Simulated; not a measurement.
Born–Oppenheimer molecular dynamics of ClH3O3Si (8 atoms, charge 0, multiplicity 1). It starts from a relaxed structure.

Computed with an electronic-structure code, RKS PBE-D4/STO-3G.

```json
{"ensemble": "NVT, Langevin thermostat", "time step": "0.5 fs", "steps asked": "500", "set temperature": "700 K", "friction": "0.01 /fs", "seed": "788475"}
```

Frames 0.5 fs apart, positions in Å, forces in eV/Å.

Velocities at 150 fs (Å/ps):

```
Si -2.09 -0.09 -0.62
Cl -1.20 -1.45 -0.11
O -1.52 5.95 2.28
H -6.26 18.31 -10.44
O -9.83 4.33 -0.94
H 4.06 25.23 8.16
O -4.27 -4.48 3.63
H -21.22 -11.53 -6.03
```

```xyz
8
Properties=species:S:1:pos:R:3:forces:R:3 time_fs=150 energy_less_start_eV=0.361 T=274
Si -0.407 0.279 -0.012 2.61 -0.45 -0.19
Cl -0.198 0.317 2.142 -0.38 0.14 -0.17
O 1.227 0.682 -0.590 -1.45 -1.32 0.58
H 1.042 1.638 -0.882 0.01 1.08 -0.33
O -1.408 1.468 -0.693 -0.59 0.29 0.14
H -1.983 1.782 0.105 -0.15 0.09 -0.14
O -0.592 -1.387 -0.323 -0.10 -0.35 -0.03
H -1.362 -1.562 -0.991 0.04 0.53 0.13
8
Properties=species:S:1:pos:R:3:forces:R:3 time_fs=150.5 energy_less_start_eV=0.356 T=268
Si -0.408 0.279 -0.013 2.50 -0.37 -0.21
Cl -0.199 0.316 2.142 -0.38 0.14 -0.17
O 1.226 0.685 -0.589 -1.49 -0.90 0.44
H 1.039 1.648 -0.888 0.07 0.63 -0.19
O -1.413 1.470 -0.694 -0.58 0.26 0.23
H -1.982 1.794 0.108 -0.08 0.03 -0.20
O -0.595 -1.390 -0.322 -0.37 -0.41 -0.28
H -1.373 -1.567 -0.993 0.34 0.62 0.39
8
Properties=species:S:1:pos:R:3:forces:R:3 time_fs=151 energy_less_start_eV=0.356 T=279
Si -0.409 0.279 -0.013 2.38 -0.29 -0.23
Cl -0.199 0.316 2.142 -0.37 0.14 -0.18
O 1.225 0.688 -0.588 -1.54 -0.42 0.27
H 1.036 1.660 -0.896 0.13 0.12 -0.03
O -1.417 1.473 -0.694 -0.55 0.21 0.28
H -1.981 1.805 0.110 -0.04 -0.01 -0.23
O -0.597 -1.392 -0.320 -0.57 -0.44 -0.46
H -1.383 -1.571 -0.994 0.56 0.68 0.57
8
Properties=species:S:1:pos:R:3:forces:R:3 time_fs=151.5 energy_less_start_eV=0.359 T=274
Si -0.410 0.279 -0.014 2.25 -0.19 -0.25
Cl -0.200 0.315 2.142 -0.37 0.14 -0.19
O 1.223 0.691 -0.587 -1.56 0.04 0.09
H 1.034 1.672 -0.906 0.17 -0.38 0.15
O -1.422 1.475 -0.694 -0.47 0.14 0.29
H -1.980 1.814 0.111 -0.04 -0.02 -0.20
O -0.600 -1.394 -0.318 -0.69 -0.44 -0.56
H -1.392 -1.572 -0.992 0.69 0.71 0.68
8
Properties=species:S:1:pos:R:3:forces:R:3 time_fs=152 energy_less_start_eV=0.364 T=254
Si -0.411 0.279 -0.014 2.12 -0.10 -0.25
Cl -0.201 0.314 2.142 -0.37 0.14 -0.20
O 1.221 0.693 -0.585 -1.56 0.44 -0.08
H 1.034 1.683 -0.916 0.20 -0.81 0.31
O -1.427 1.477 -0.694 -0.36 0.04 0.24
H -1.978 1.823 0.111 -0.06 -0.02 -0.13
O -0.602 -1.396 -0.317 -0.71 -0.41 -0.60
H -1.398 -1.572 -0.988 0.74 0.71 0.70
8
Properties=species:S:1:pos:R:3:forces:R:3 time_fs=152.5 energy_less_start_eV=0.367 T=247
Si -0.411 0.279 -0.015 1.99 -0.02 -0.25
Cl -0.201 0.314 2.142 -0.36 0.14 -0.21
O 1.220 0.696 -0.584 -1.53 0.71 -0.21
H 1.035 1.691 -0.927 0.21 -1.12 0.43
O -1.432 1.480 -0.694 -0.26 -0.05 0.20
H -1.976 1.831 0.111 -0.09 -0.01 -0.06
O -0.605 -1.398 -0.315 -0.66 -0.34 -0.56
H -1.403 -1.571 -0.983 0.69 0.69 0.65
8
Properties=species:S:1:pos:R:3:forces:R:3 time_fs=153 energy_less_start_eV=0.365 T=255
Si -0.411 0.279 -0.016 1.88 0.04 -0.26
Cl -0.202 0.313 2.142 -0.36 0.14 -0.22
O 1.218 0.699 -0.582 -1.48 0.83 -0.29
H 1.037 1.695 -0.938 0.19 -1.27 0.51
O -1.437 1.482 -0.693 -0.16 -0.15 0.17
H -1.974 1.838 0.113 -0.11 0.00 0.00
O -0.607 -1.401 -0.314 -0.53 -0.23 -0.45
H -1.406 -1.569 -0.976 0.57 0.65 0.54
8
Properties=species:S:1:pos:R:3:forces:R:3 time_fs=153.5 energy_less_start_eV=0.359 T=281
Si -0.411 0.278 -0.017 1.76 0.09 -0.26
Cl -0.203 0.313 2.141 -0.35 0.14 -0.23
O 1.215 0.702 -0.581 -1.42 0.83 -0.33
H 1.038 1.695 -0.948 0.15 -1.30 0.55
O -1.442 1.484 -0.692 -0.05 -0.25 0.11
H -1.972 1.846 0.114 -0.15 0.02 0.09
O -0.609 -1.404 -0.314 -0.35 -0.10 -0.31
H -1.409 -1.566 -0.968 0.40 0.59 0.39
8
Properties=species:S:1:pos:R:3:forces:R:3 time_fs=154 energy_less_start_eV=0.348 T=268
Si -0.411 0.278 -0.018 1.66 0.13 -0.25
Cl -0.204 0.313 2.141 -0.35 0.14 -0.23
O 1.213 0.706 -0.580 -1.34 0.68 -0.32
H 1.040 1.692 -0.956 0.10 -1.17 0.52
O -1.447 1.486 -0.691 0.07 -0.37 0.02
H -1.968 1.853 0.114 -0.20 0.04 0.19
O -0.611 -1.407 -0.313 -0.14 0.03 -0.15
H -1.411 -1.561 -0.958 0.20 0.52 0.22
8
Properties=species:S:1:pos:R:3:forces:R:3 time_fs=154.5 energy_less_start_eV=0.337 T=285
Si -0.412 0.278 -0.019 1.59 0.17 -0.25
Cl -0.205 0.312 2.140 -0.34 0.14 -0.23
O 1.210 0.710 -0.579 -1.26 0.43 -0.25
H 1.042 1.685 -0.963 0.04 -0.95 0.45
O -1.451 1.488 -0.690 0.20 -0.49 -0.09
H -1.964 1.860 0.116 -0.26 0.09 0.32
O -0.613 -1.409 -0.312 0.10 0.17 0.03
H -1.414 -1.555 -0.948 -0.05 0.43 0.01
8
Properties=species:S:1:pos:R:3:forces:R:3 time_fs=155 energy_less_start_eV=0.331 T=312
Si -0.412 0.278 -0.020 1.52 0.20 -0.24
Cl -0.207 0.312 2.139 -0.34 0.15 -0.23
O 1.207 0.713 -0.577 -1.18 0.12 -0.15
H 1.043 1.678 -0.969 -0.03 -0.66 0.35
O -1.456 1.491 -0.688 0.32 -0.61 -0.19
H -1.959 1.866 0.117 -0.33 0.14 0.45
O -0.615 -1.412 -0.311 0.40 0.33 0.25
H -1.415 -1.547 -0.936 -0.36 0.33 -0.23
8
Properties=species:S:1:pos:R:3:forces:R:3 time_fs=155.5 energy_less_start_eV=0.330 T=319
Si -0.412 0.278 -0.021 1.47 0.20 -0.22
Cl -0.208 0.312 2.137 -0.33 0.15 -0.22
O 1.204 0.717 -0.576 -1.09 -0.23 -0.03
H 1.043 1.670 -0.974 -0.10 -0.32 0.22
O -1.460 1.493 -0.688 0.38 -0.68 -0.22
H -1.954 1.874 0.120 -0.34 0.15 0.49
O -0.616 -1.414 -0.310 0.74 0.49 0.50
H -1.414 -1.538 -0.925 -0.72 0.23 -0.51
```

Of the whole run (250 fs, mean temperature of the second half 512 K): The mean temperature of the second half is 27 % below the set value. A run of 0.25 ps of so small a system gives no equilibrium averages. Limits of this set-up: minimal basis.

Time of the run: 12 min on 1 thread of Arm Neoverse V2 (shared host), peak memory 0.09 GiB.
